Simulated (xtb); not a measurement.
xtb input (GFN1-xTB):

```bash
xtb mol.xyz --gfn 1 --sp --chrg 1 --uhf 0
```
mol.xyz:
```
4

H     -0.00644574    -0.10946203    -1.95909442
Si     0.00777314     0.04938620    -0.50151211
N     -0.01415663    -0.08751590     0.99751557
H     -0.00328183     0.03066650     1.99765498
```

End of the output:

```
         :::::::::::::::::::::::::::::::::::::::::::::::::::::
         ::                     SUMMARY                     ::
         :::::::::::::::::::::::::::::::::::::::::::::::::::::
         :: total energy              -5.581827364870 Eh    ::
         :: gradient norm              0.122462074159 Eh/a0 ::
         :: HOMO-LUMO gap              2.736967351313 eV    ::
         ::.................................................::
         :: SCC energy                -5.679060420619 Eh    ::
         :: -> electrostatic           0.119720302972 Eh    ::
         :: repulsion energy           0.097937346204 Eh    ::
         :: dispersion energy         -0.000704290455 Eh    ::
         :: halogen bond corr.         0.000000000000 Eh    ::
         :: add. restraining           0.000000000000 Eh    ::
         :: total charge               1.000000000000 e     ::
         :::::::::::::::::::::::::::::::::::::::::::::::::::::

           -------------------------------------------------
          |                Property Printout                |
           -------------------------------------------------

    * Orbital Energies and Occupations

         #    Occupation            Energy/Eh            Energy/eV
      -------------------------------------------------------------
         1        2.0000           -0.9725219             -26.4637
         2        2.0000           -0.8511367             -23.1606
         3        2.0000           -0.7512984             -20.4439
         4        2.0000           -0.6843973             -18.6234
         5        2.0000           -0.6838876             -18.6095 (HOMO)
         6                         -0.5833059             -15.8726 (LUMO)
         7                         -0.5020843             -13.6624
         8                         -0.4987206             -13.5709
         9                         -0.3980325             -10.8310
        10                         -0.3980012             -10.8302
        11                         -0.3112153              -8.4686
        12                         -0.2818867              -7.6705
        13                         -0.2073741              -5.6429
        14                         -0.1980780              -5.3900
        15                          0.1804582               4.9105
        16                          0.5680527              15.4575
        17                          2.3660074              64.3823
      -------------------------------------------------------------
                  HL-Gap            0.1005817 Eh            2.7370 eV
Note: The following floating-point exceptions are signalling: IEEE_DENORMAL
normal termination of xtb
             Fermi-level           -0.6335967 Eh          -17.2410 eV

  Mulliken/CM5 charges         n(s)   n(p)   n(d)
     1H     0.22159  0.30637   0.778  0.000  0.000
     2Si    0.74700  0.72338   1.390  1.214  0.649
     3N    -0.30658 -0.55906   1.411  3.895  0.000
     4H     0.33799  0.52932   0.662  0.000  0.000

Wiberg/Mayer (AO) data.
largest (>0.10) Wiberg bond orders for each atom

 ---------------------------------------------------------------------------
     #   Z sym  total        # sym  WBO       # sym  WBO       # sym  WBO
 ---------------------------------------------------------------------------
     1   1 H    0.951 --     2 Si   0.829     3 N    0.106
     2  14 Si   3.473 --     3 N    2.556     1 H    0.829
     3   7 N    3.442 --     2 Si   2.556     4 H    0.780     1 H    0.106
     4   1 H    0.882 --     3 N    0.780
 ---------------------------------------------------------------------------

Topologies differ in total number of bonds
Writing topology from bond orders to xtbtopo.mol

 dipole moment from electron density (au)
     X       Y       Z
   0.0445   0.3037  -2.1565  total (Debye):    5.537

           -------------------------------------------------
          | TOTAL ENERGY               -5.581827364870 Eh   |
          | GRADIENT NORM               0.122462074159 Eh/α |
          | HOMO-LUMO GAP               2.736967351313 eV   |
           -------------------------------------------------

------------------------------------------------------------------------
------------------------------------------------------------------------
 total:
 SCF:
```

It need not be the lowest isomer of its formula.
